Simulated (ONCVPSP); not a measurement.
## LDA (Perdew-Zunger) ONCV dataset for Am (Z = 95), scalar-relativistic all-electron reference.

americium, optimised norm-conserving Vanderbilt (ONCV), made with ONCVPSP 4.0.1 (LDA (Perdew-Zunger), scalar-relativistic). Core [Xe] 4f14 5d10, reference 5f6.5 6s2 6p6 6d0.5 7s2. Waves: 6s+7s: rc 2.65 bohr, ncon 5, nbas 9, qcut 5.9 1/bohr, 2 projectors; 6p: rc 2.45 bohr, ncon 5, nbas 8, qcut 5.1 1/bohr, 2 projectors, debl 3.7 Ha; 6d: rc 4.00 bohr, ncon 3, nbas 7, qcut 4.6 1/bohr, 2 projectors, debl 1.8 Ha; 5f: rc 1.10 bohr, ncon 3, nbas 8, qcut 9.3 1/bohr, 1 projector. Local part: polynomial inside 0.75 bohr (lpopt 5, dvloc0 3 Ha). Core correction: polynomial model core, fcfact 0.65.

Poles of the logarithmic derivatives, all-electron (AE) and pseudo (PS). s: poles at -1.9, 1.8 (AE) and -1.9, 1.9 (PS) Ha. p: poles at -0.6, 3.9 (AE) and -0.6, 3.9 (PS) Ha. d: poles at 0.1, 1.4, 3.7 (AE) and 0.1, 1.4, 3.8 (PS) Ha. f: poles at 4.0 (AE) and 4.1 (PS) Ha. Test radii: s 2.69, p 2.48, d 4.06, f 1.11 bohr.

* Cutoffs needed: 219 Ha and 369 Ha (the cutoffs (Ha) at which the residual kinetic energy of the hardest occupied pseudo-wave falls to 1 and 0.1 mHa per electron)
* Ghost test: ghosts flagged at negative energy: s at -750.4 eV, p at -356.7 eV, d at -85.8 eV; GHOST(+) flagged for s at 5.2 eV; a true bound ghost makes a file unfit for plane-wave use
* Largest excitation error: -29 meV (all-electron minus pseudo) for 5f7 6s2 6p6 6d0 7s0, out of 4 test configurations
* rms error of d²Exc/dni dnj: 4.68 mHa without and 0.80 mHa with the model core

Timing: the ONCVPSP run behind this took 7.7 s of wall time on one thread (processor not recorded).
